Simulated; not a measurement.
Exchange energies: the exact (Fock) value of the Kohn-Sham orbitals and density-functional approximations, as 100 (|E| - |E exact|)/|E exact|, negative where the magnitude is too small. Species: Si3+ [Ne] 3s1; Tb7+ [Kr] 4d10 4f7 5s2 5p3; Ca [Ar] 4s2. Calculated with a radial shooting solver on a logarithmic mesh with Libxc functionals: non-relativistic Kohn-Sham, r2SCAN, spin-polarised, spherical densities, point nucleus; meta-GGA in the generalised Kohn-Sham scheme. Every spin shell is full or empty, so the densities are truly spherical. Functionals are evaluated on that one density, not self-consistently.

| functional | Si3+ | Tb7+ | Ca |
|---|---|---|---|
| exact (hartree) | -19.4991 | -240.020 | -35.2047 |
| LDA | -8.46 | -4.25 | -7.39 |
| PBE | -0.60 | -0.32 | -0.51 |
| PBEsol | -3.69 | -1.96 | -3.28 |
| RPBE | +0.05 | -0.16 | -0.04 |
| PW86 | +0.53 | -0.24 | +0.42 |
| OPTX | -0.01 | +1.66 | +0.14 |
| B86b | +0.06 | +0.06 | +0.08 |
| G96 | +0.08 | +0.48 | +0.09 |
| EV93 | +1.51 | -0.33 | +0.89 |
| revTPSS | -0.38 | -0.86 | -0.57 |
| r2SCAN | +0.06 | -0.10 | -0.02 |
| Tao-Mo | -0.06 | -0.77 | -0.24 |
| TASK | -2.77 | -1.97 | -3.07 |

Cost: 3 timed runs behind this took 0.09 to 0.18 s of wall time each, on one thread (processor not recorded).
